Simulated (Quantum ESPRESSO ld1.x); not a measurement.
Fm7+, configuration [Rn] 5f7. Calculated with ld1.x of Quantum ESPRESSO 7.5: Dirac Kohn-Sham, PBEsol, spin-unpolarised, spherical densities, point nucleus; open shells are shared between the two j in proportion to 2j + 1.

Normalised radial functions P(r) = r R(r) (large component), r in bohr:

r,6s1/2,6p1/2,5f5/2
0.001375,0.1161,0.0273,0.0000
0.002118,0.1403,0.0398,0.0000
0.003289,0.1588,0.0595,0.0000
0.005066,0.1585,0.0890,0.0000
0.007804,0.1204,0.1311,0.0001
0.01202,0.0257,0.1824,0.0006
0.01852,-0.1188,0.2200,0.0026
0.02852,-0.2326,0.1873,0.0105
0.04393,-0.1528,0.0149,0.0392
0.06821,0.1761,-0.2460,0.1277
0.1051,0.3093,-0.2390,0.3217
0.1618,-0.1917,0.2302,0.5685
0.2493,-0.3874,0.3426,0.5406
0.384,0.4672,-0.4181,-0.0987
0.5915,0.3167,-0.3637,-0.9371
0.911,-0.9529,0.8020,-1.0925
1.415,-0.9039,0.9620,-0.5939
2.179,-0.2119,0.2986,-0.1504
3.356,-0.0105,0.0223,-0.0126

6s1/2: eigenvalue -157.90 eV, 5 radial nodes at r = 0.0131, 0.0551, 0.142, 0.311, 0.658 bohr, <r> = 1.17 bohr, 90 % of the charge inside 1.65 bohr. 6p1/2: eigenvalue -131.48 eV, 4 radial nodes at r = 0.0451, 0.135, 0.310, 0.682 bohr, <r> = 1.26 bohr, 90 % of the charge inside 1.78 bohr. 5f5/2: eigenvalue -109.53 eV, 1 radial node at r = 0.366 bohr, <r> = 0.934 bohr, 90 % of the charge inside 1.42 bohr.

The calculation behind this took 1.3 s (wall time) on one thread (processor not recorded).
